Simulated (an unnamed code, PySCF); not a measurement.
This unnamed-code input computes a BLYP/def2-TZVPD energy:

Unnamed-code input:
```yaml
crystal:
  periodic: [false, false, false]
  atoms:
    - {symbol: F, position_ang: [-0.00000000, -0.00000000, -1.14968044]}
    - {symbol: H, position_ang: [0.00000000, 0.00000000, 0.00000000]}
    - {symbol: F, position_ang: [0.00000000, 0.00000000, 1.14968044]}
basis:
  gaussian:
    orbitals: def2-TZVPD
hamiltonian:
  xc: {name: BLYP}
total_charge: -1
output: {forces: true}
```

Question: Write an input for the same energy in PySCF and say what it gives.

Answer: 
```python
from pyscf import gto, scf, dft

mol = gto.M(
    atom='''
    F    -0.00000000   -0.00000000   -1.14968044
    H     0.00000000    0.00000000    0.00000000
    F     0.00000000    0.00000000    1.14968044
    ''',
    basis='def2-tzvpd',
    charge=-1,
    spin=0,
    verbose=4,
)

mf = dft.RKS(mol, xc='blyp').density_fit(auxbasis='def2-universal-jkfit')
mf.grids.level = 3
mf.conv_tol = 1e-9
mf.max_cycle = 100
mf.max_memory = 1500
mf.kernel()
if not mf.converged:
    mf = mf.newton()
    mf.kernel(mf.make_rdm1())
mf.analyze()
```
It gives -200.45085 Eh, and the unnamed code -200.45081 Eh, a difference of 0.04 mEh, from the treatment of integrals and grids.

It need not be the lowest isomer of its formula.
